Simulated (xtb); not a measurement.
xtb input (GFN1-xTB):

```bash
xtb mol.xyz --gfn 1 --sp --chrg 0 --uhf 0
```
mol.xyz:
```
4

F     -0.00000000    -0.00000000    -2.39460935
Be    -0.00000000    -0.00000000    -1.02112806
Be     0.00000000     0.00000000     1.02112806
F      0.00000000     0.00000000     2.39460935
```

Output:

```
           -------------------------------------------------
          |                Calculation Setup                |
           -------------------------------------------------

           -------------------------------------------------
          |                 G F N 1 - x T B                 |
           -------------------------------------------------

        Reference                      10.1021/acs.jctc.7b00118
      * Hamiltonian:
        H0-scaling (s, p, d)           1.850000    2.250000    2.000000
        zeta-weighting                 0.000000
      * Dispersion:
        s8                             2.400000
        a1                             0.630000
        a2                             5.000000
        s9                             0.000000
      * Repulsion:
        kExp                           1.500000
        rExp                           1.000000
      * Coulomb:
        alpha                          2.000000
        third order                    atomic
        anisotropic                    false
      * Halogen bond correction:
        rad-scale                      1.300000
        damping                        0.440000

          ...................................................
          :                      SETUP                      :
          :.................................................:
          :  # basis functions                  16          :
          :  # atomic orbitals                  16          :
          :  # shells                            8          :
          :  # electrons                        18          :
          :  # halogen bonds                     0          :
          :  max. iterations                   250          :
          :  Hamiltonian                  GFN1-xTB          :
          :  restarted?                      false          :
          :  GBSA solvation                  false          :
          :  PC potential                    false          :
          :  electronic temp.          300.0000000     K    :
          :  accuracy                    1.0000000          :
          :  -> integral cutoff          0.2500000E+02      :
          :  -> integral neglect         0.1000000E-07      :
          :  -> SCF convergence          0.1000000E-05 Eh   :
          :  -> wf. convergence          0.2000000E-04 e    :
          :  Broyden damping             0.4000000          :
          :  net charge                          0          :
          :  unpaired electrons                  0          :
          ...................................................

 iter      E             dE          RMSdq      gap      omega  full diag
   1    -11.9564149 -0.119564E+02  0.827E+00    4.66       0.0  T
   2    -11.9825477 -0.261328E-01  0.431E+00    4.61       1.0  T
   3    -11.9825699 -0.222117E-04  0.132E+00    4.62       1.0  T
   4    -11.9825864 -0.165098E-04  0.107E-02    4.62       4.7  T
   5    -11.9825869 -0.469802E-06  0.107E-03    4.62      46.8  T
   6    -11.9825869  0.253103E-08  0.110E-03    4.62      45.6  T
   7    -11.9825869 -0.314843E-08  0.726E-07    4.62   68883.1  T
   8    -11.9825869  0.355271E-14  0.250E-11    4.62  100000.0  T

   *** convergence criteria satisfied after 8 iterations ***

         #    Occupation            Energy/Eh            Energy/eV
      -------------------------------------------------------------
         1        2.0000           -0.7798874             -21.2218
       ...           ...                  ...                  ...
         3        2.0000           -0.4979294             -13.5493
         4        2.0000           -0.4979294             -13.5493
         5        2.0000           -0.4978145             -13.5462
         6        2.0000           -0.4973389             -13.5333
         7        2.0000           -0.4973389             -13.5333
         8        2.0000           -0.4968297             -13.5194
         9        2.0000           -0.4174785             -11.3602 (HOMO)
        10                         -0.2477689              -6.7421 (LUMO)
        11                         -0.2477689              -6.7421
        12                         -0.0904678              -2.4618
        13                         -0.0904678              -2.4618
        14                         -0.0332923              -0.9059
       ...                                ...                  ...
        16                          1.2255439              33.3487
      -------------------------------------------------------------
                  HL-Gap            0.1697096 Eh            4.6180 eV
             Fermi-level           -0.3326237 Eh           -9.0512 eV

 SCC (total)                   0 d,  0 h,  0 min,  0.002 sec
 SCC setup                      ...        0 min,  0.000 sec (  3.119%)
 Dispersion                     ...        0 min,  0.000 sec (  1.994%)
 classical contributions        ...        0 min,  0.000 sec (  0.692%)
 integral evaluation            ...        0 min,  0.001 sec ( 24.755%)
 iterations                     ...        0 min,  0.001 sec ( 38.066%)
 molecular gradient             ...        0 min,  0.001 sec ( 24.932%)
 printout                       ...        0 min,  0.000 sec (  6.063%)

         :::::::::::::::::::::::::::::::::::::::::::::::::::::
         ::                     SUMMARY                     ::
         :::::::::::::::::::::::::::::::::::::::::::::::::::::
         :: total energy             -11.931045691714 Eh    ::
         :: gradient norm              0.018600685070 Eh/a0 ::
         :: HOMO-LUMO gap              4.618032376024 eV    ::
         ::.................................................::
         :: SCC energy               -11.982586900056 Eh    ::
         :: -> electrostatic           0.066804767569 Eh    ::
         :: repulsion energy           0.052127863329 Eh    ::
         :: dispersion energy         -0.000586654987 Eh    ::
         :: halogen bond corr.         0.000000000000 Eh    ::
         :: add. restraining           0.000000000000 Eh    ::
         :: total charge              -0.000000000000 e     ::
         :::::::::::::::::::::::::::::::::::::::::::::::::::::

           -------------------------------------------------
          |                Property Printout                |
           -------------------------------------------------

    * Orbital Energies and Occupations

         #    Occupation            Energy/Eh            Energy/eV
      -------------------------------------------------------------
         1        2.0000           -0.7798874             -21.2218
         2        2.0000           -0.7752736             -21.0963
         3        2.0000           -0.4979294             -13.5493
         4        2.0000           -0.4979294             -13.5493
         5        2.0000           -0.4978145             -13.5462
         6        2.0000           -0.4973389             -13.5333
         7        2.0000           -0.4973389             -13.5333
         8        2.0000           -0.4968297             -13.5194
         9        2.0000           -0.4174785             -11.3602 (HOMO)
        10                         -0.2477689              -6.7421 (LUMO)
        11                         -0.2477689              -6.7421
        12                         -0.0904678              -2.4618
        13                         -0.0904678              -2.4618
        14                         -0.0332923              -0.9059
        15                          0.0858936               2.3373
        16                          1.2255439              33.3487
      -------------------------------------------------------------
                  HL-Gap            0.1697096 Eh            4.6180 eV
Note: The following floating-point exceptions are signalling: IEEE_DENORMAL
normal termination of xtb
             Fermi-level           -0.3326237 Eh           -9.0512 eV

  Mulliken/CM5 charges         n(s)   n(p)   n(d)
     1F    -0.41584 -0.58126   1.814  5.602  0.000
     2Be    0.41584  0.58126   0.849  0.735  0.000
     3Be    0.41584  0.58126   0.849  0.735  0.000
     4F    -0.41584 -0.58126   1.814  5.602  0.000

Wiberg/Mayer (AO) data.
largest (>0.10) Wiberg bond orders for each atom

 ---------------------------------------------------------------------------
     #   Z sym  total        # sym  WBO       # sym  WBO       # sym  WBO
 ---------------------------------------------------------------------------
     1   9 F    1.039 --     2 Be   1.042
     2   4 Be   2.046 --     1 F    1.042     3 Be   1.009
     3   4 Be   2.046 --     4 F    1.042     2 Be   1.009
     4   9 F    1.039 --     3 Be   1.042
 ---------------------------------------------------------------------------

Topologies differ in total number of bonds
Writing topology from bond orders to xtbtopo.mol

 dipole moment from electron density (au)
     X       Y       Z
  -0.0000  -0.0000  -0.0000  total (Debye):    0.000

           -------------------------------------------------
          | TOTAL ENERGY              -11.931045691714 Eh   |
          | GRADIENT NORM               0.018600685070 Eh/α |
          | HOMO-LUMO GAP               4.618032376024 eV   |
           -------------------------------------------------

------------------------------------------------------------------------
------------------------------------------------------------------------
 total:
 SCF:
```
